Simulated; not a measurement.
All-electron atom: At3+ in [Hg] 6p1 7f1 (not the ground configuration). All-electron calculation, Dirac Kohn-Sham, PBE, spin-unpolarised, spherical densities, point nucleus; open shells are shared between the two j in proportion to 2j + 1. Program: a radial shooting solver on a logarithmic mesh with Libxc functionals.

Radial electron density D(r) = 4 pi r^2 rho(r):

| r (bohr) | D(r) (e/bohr) |
|---|---|
| 0.0006981 | 9.210 |
| 0.0008324 | 11.86 |
| 0.0009847 | 15.04 |
| 0.001174 | 19.18 |
| 0.001389 | 24.06 |
| 0.001656 | 30.28 |
| 0.001959 | 37.41 |
| 0.002318 | 45.79 |
| 0.002764 | 55.91 |
| 0.003269 | 66.74 |
| 0.003898 | 79.01 |
| 0.004611 | 91.10 |
| 0.005499 | 103.4 |
| 0.006505 | 113.7 |
| 0.007695 | 121.6 |
| 0.009176 | 126.2 |
| 0.01085 | 126.6 |
| 0.01294 | 123.1 |
| 0.01531 | 117.7 |
| 0.01826 | 112.8 |
| 0.0216 | 112.3 |
| 0.02555 | 118.4 |
| 0.03046 | 131.8 |
| 0.03604 | 147.5 |
| 0.04297 | 159.4 |
| 0.05083 | 159.9 |
| 0.06062 | 148.5 |
| 0.0717 | 134.2 |
| 0.08482 | 128.4 |
| 0.1011 | 137.3 |
| 0.1196 | 150.7 |
| 0.1427 | 150.3 |
| 0.1688 | 128.7 |
| 0.2013 | 99.88 |
| 0.2381 | 89.15 |
| 0.2816 | 97.75 |
| 0.3358 | 105.4 |
| 0.3972 | 93.28 |
| 0.4737 | 65.86 |
| 0.5603 | 43.48 |
| 0.6682 | 32.69 |
| 0.7904 | 29.02 |
| 0.935 | 24.65 |
| 1.115 | 17.84 |
| 1.319 | 11.55 |
| 1.573 | 6.822 |
| 1.86 | 3.971 |
| 2.218 | 2.070 |
| 2.624 | 0.9528 |
| 3.104 | 0.3722 |
| 3.702 | 0.1513 |
| 4.379 | 0.09902 |
| 5.222 | 0.05383 |
| 6.177 | 0.005072 |
| 7.365 | 0.02429 |
| 8.713 | 0.1205 |
| 10.31 | 0.1686 |
| 12.29 | 0.09758 |
| 14.54 | 0.02708 |
| 17.34 | 0.003177 |
| 20.51 | 0.0001765 |

D(r) has 5 maxima, at r = 0.0101, 0.0469, 0.131, 0.333, 10.1 bohr, and minima at 0.0203, 0.0835, 0.236 bohr, inside which lie 2.05, 10.99, 30.08 electrons.

The calculation behind this took 0.24 s (wall time) on one thread (processor not recorded).
